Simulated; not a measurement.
Dispersion coefficients C6 (hartree bohr^6) between ground-configuration atoms and ions, from the Casimir-Polder integral (3/pi) of alpha_A(iw) alpha_B(iw). Method: scalar-relativistic Kohn-Sham, exchange-only LDA, spin-polarised, spherical densities, finite nucleus; open shells are filled with parallel spins first; Fermi nuclear charge, rms radius of each element as measured or else 0.836 A^(1/3) + 0.57 fm; computed with a radial shooting solver on a logarithmic mesh with Libxc functionals. Response by self-consistent Sternheimer equations with the Hartree and adiabatic exchange-only LDA kernel, the relativistic mass of each level held fixed and spin-orbit coupling left out.

| C6 | Ca | Ca+ | Ca2+ | Ca3+ | Ca4+ | Ca5+ | Ca6+ |
|---|---|---|---|---|---|---|---|
| Ca | 2219 |  |  |  |  |  |  |
| Ca+ | 1056 | 506.5 |  |  |  |  |  |
| Ca2+ | 93.54 | 49.56 | 11.38 |  |  |  |  |
| Ca3+ | 71.20 | 37.86 | 8.894 | 6.960 |  |  |  |
| Ca4+ | 56.42 | 30.03 | 7.099 | 5.559 | 4.441 |  |  |
| Ca5+ | 46.44 | 24.67 | 5.773 | 4.519 | 3.611 | 2.936 |  |
| Ca6+ | 38.93 | 20.63 | 4.750 | 3.716 | 2.968 | 2.414 | 1.986 |

Static polarisabilities (bohr^3): Ca ([Ar] 4s2) 160.6, Ca+ ([Ar] 4s1) 72.10, Ca2+ ([Ar]) 3.406, Ca3+ ([Ne] 3s2 3p5) 2.569, Ca4+ ([Ne] 3s2 3p4) 2.033, Ca5+ ([Ne] 3s2 3p3) 1.684, Ca6+ ([Ne] 3s2 3p2) 1.422. The combination rule 2 Ca Cb / ((alpha_b/alpha_a) Ca + (alpha_a/alpha_b) Cb) gives 43.53 for Ca+-Ca2+, against 49.56 from the integral.

Time and hardware: 7 timed runs behind this took 0.33 to 0.49 s of wall time each (median 0.4 s), on one thread (processor not recorded).
